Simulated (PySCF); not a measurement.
## Substituent effects on chemical shifts

Parent skeleton `[O:1]=[CH:2][SiH2:3][N:4]([SiH3:5])[SiH3:6]`; one hydrogen on atom 2 is replaced by X. Hydrogens on one atom are averaged.

Level of theory: GFN2-xTB structure, GIAO PBE0/pcSseg-1 shieldings, in PySCF 2.14.0 with density-fitted response routines (fast rotation and ring inversion assumed for equivalent nuclei, one conformer, no relativistic terms, gas phase).

Referencing at the same level of theory: $^{17}$O (336.08 ppm) vs H2O; $^{13}$C (186.93 ppm), $^{29}$Si (349.16 ppm), $^{1}$H (31.72 ppm) vs TMS; $^{15}$N (267.73 ppm) against NH3.

Parent (X = H): O1 894.0, C2 251.5, Si3 -51.5, N4 -29.3, Si5/Si6 -49.6, H(Si3) 5.04, H(Si5)/H(Si6) 4.82 ppm. Effects are Δδ = δ(X) − δ(H), positive for deshielding.

Problem. Give Δδ (ppm) for X = NHSiH3, iPr, cPr, OCOCH3, CH2OCH3, CH2SiH3, OC2H5, vinyl, COCH3.

Solution. 
```csv
X,SMILES,O1,C2,Si3,N4,Si5/Si6,H(Si3),H(Si5)/H(Si6)
NHSiH3,O=C(N[SiH3])[SiH2]N([SiH3])[SiH3],-399.8,-52.9,-5.1,+6.7,-7.4,+0.00,+0.10
iPr,CC(C)C(=O)[SiH2]N([SiH3])[SiH3],-127.7,+3.8,-4.3,+4.0,-4.0,+0.13,+0.05
cPr,O=C([SiH2]N([SiH3])[SiH3])C1CC1,-140.2,-4.2,-10.5,+1.3,-5.4,-0.07,+0.00
OCOCH3,CC(=O)OC(=O)[SiH2]N([SiH3])[SiH3],-328.3,-64.1,-6.4,+4.4,+1.1,-0.14,+0.04
CH2OCH3,COCC(=O)[SiH2]N([SiH3])[SiH3],-73.4,+10.9,-2.0,+4.3,-1.2,+0.16,-0.01
CH2SiH3,O=C(C[SiH3])[SiH2]N([SiH3])[SiH3],-132.9,-1.2,-7.0,+4.7,-5.5,+0.02,+0.01
OC2H5,CCOC(=O)[SiH2]N([SiH3])[SiH3],-385.7,-59.3,-4.2,+4.9,-1.4,-0.11,+0.02
vinyl,C=CC(=O)[SiH2]N([SiH3])[SiH3],-104.5,-12.5,-4.8,+2.1,-4.1,+0.30,+0.06
COCH3,CC(=O)C(=O)[SiH2]N([SiH3])[SiH3],-21.8,-7.9,+13.9,+27.0,+5.6,+0.29,+0.00
```

Problem. Which position responds most, and to which substituents?

Solution. O1: from -399.8 ppm with NHSiH3 to -21.8 ppm with COCH3.

Unscaled 17O shifts of doubly bonded oxygen tend to come out too high, by tens of ppm or more. Experimental scales use liquid or dissolved standards, which lie at an offset from isolated H2O (liquid H2O: subtract about 36 ppm) and NH3 (liquid NH3: subtract about 20 ppm).

Cost: 10 timed runs behind this (PBE0/pcSseg-1 NMR shielding; inputs of 15 to 24 atoms) took 36 s to 3.1 min of wall time each (median 68 s), on one thread of various Arm Neoverse and Intel Xeon processors. The hosts were shared, so the times are rough.
